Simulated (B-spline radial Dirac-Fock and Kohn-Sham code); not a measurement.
Conversion-electron coefficients: Po, 50.6 keV

Z = 84 (polonium), transition energy 50.6 keV. The computed values come from a B-spline atomic structure program: a Dirac-Hartree-Slater potential of the neutral atom with a Latter tail (no hole, which puts coefficients of high multipoles low close above an edge), finite nucleus with surface currents. The K shell is not open to conversion at this energy. Subshells that would emit electrons below 1 keV are left out.

```
subshell  electron energy (keV)    E3      E4        E5       M1     M3
      L1                  33.66  90.2    1900     29500     10.7   5090
      L2                  34.36  3540   83600  1.47e+06     1.16    468
      L3                  36.79  3110   72900  1.29e+06   0.0925  18200
      M1                  46.45  29.6     765     15000     2.50   1770
      M2                  46.75  1070   31800    725000    0.300    177
      M3                  47.30   922   25000    521000   0.0237   5670
      M4                  47.80  61.9   13200    945000  0.00215   80.7
      M5                  47.92  94.3   14500    904000  0.00122    102
   total                         9630  273000  7.01e+06     15.7  34200
```

Question: For a pure M1 transition, what fraction of decays emits a photon?

Answer: 1/(1 + α) = 0.0598 with the total α = 15.7; the total includes the outer subshells that are not listed.
